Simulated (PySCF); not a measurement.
C₂H₅FN₂Si, SMILES F[C@@H]1[Si@H](N)C=N1. Heavy atoms are numbered as in [NH2:1][Si@@H:2]1[CH:3]=[N:4][C@@H:5]1[F:6]. Hydrogens are named by the atom that carries them.

Geometry optimised at PBE-D3(BJ)/def2-SVP. The structure was generated by enumeration; whether it is a known compound was not checked. The values are those of a single conformer.

Level of theory: PySCF with PBE/def2-TZVP.

ESP charges are fitted to the potential on shells at 1.4 to 2.0 van der Waals radii. Atomic charges (e), one atom of each kind:

```csv
atom,Löwdin,IAO,ESP fit,meta-Löwdin
N1 (NH2),-0.24,-0.82,-0.92,-0.69
Si2 (SiH),0.21,0.90,0.27,0.73
C3 (CH),-0.28,-0.25,0.23,-0.20
N4,0.12,-0.25,-0.43,-0.21
C5 (CH),-0.46,-0.02,0.20,0.03
F6,0.11,-0.30,-0.19,-0.29
H on N1,0.17,0.28,0.41,0.24
H on Si2,-0.03,-0.12,-0.06,-0.09
H on C3,0.12,0.15,0.04,0.12
H on C5,0.12,0.14,0.06,0.12
```

### Question
Give the Mayer and Wiberg (Löwdin basis) orders of the bonds. (An estimate is asked for; the answer gives what the named calculation found.)

### Answer

| bond | Mayer | Wiberg |
|---|---|---|
| N1–Si2 | 1.23 | 1.59 |
| Si2–C3 | 0.92 | 1.06 |
| C3–N4 | 1.86 | 2.21 |
| Si2–C5 | 0.92 | 0.98 |
| N4–C5 | 0.99 | 1.30 |
| C5–F6 | 1.05 | 1.68 |
